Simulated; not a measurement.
Problem. Charge is removed step by step from the 3p down level of the erbium ion Er2+, starting from [Ne] 3s2 3p(up 3, down 3) 3d10 4s2 4p6 4d10 4f12 5s2 5p6. Calculated with a radial shooting solver on a logarithmic mesh with Libxc functionals: scalar-relativistic Kohn-Sham, PBE, spin-polarised, spherical densities, point nucleus; open shells are filled with parallel spins first (spin-orbit coupling, left out, can overturn this in heavy ions). At the starting occupation the eigenvalue is -1834.5 eV. Estimate the energy to remove one whole electron from this level, the eigenvalue at the end, and how far E(n) bends from a straight line.

Solution. Delta-SCF 1855.0 eV; final eigenvalue -1881.3 eV; the deviation from the straight line is -5.865 eV at 0.5 electron removed, the largest on the grid computed. Slater's transition state (half an electron removed) gives 1857.4 eV. Integrating minus the eigenvalue over the occupation (Janak's theorem) gives 1857.6 eV. In this scalar-relativistic scheme the density is built from large components alone, so the theorem holds only approximately. The mean slope of the eigenvalue, de/dn, is 46.9 eV per electron.

Cost: 9 timed runs behind this took 0.32 to 0.34 s of wall time each (median 0.33 s), on one thread (processor not recorded).
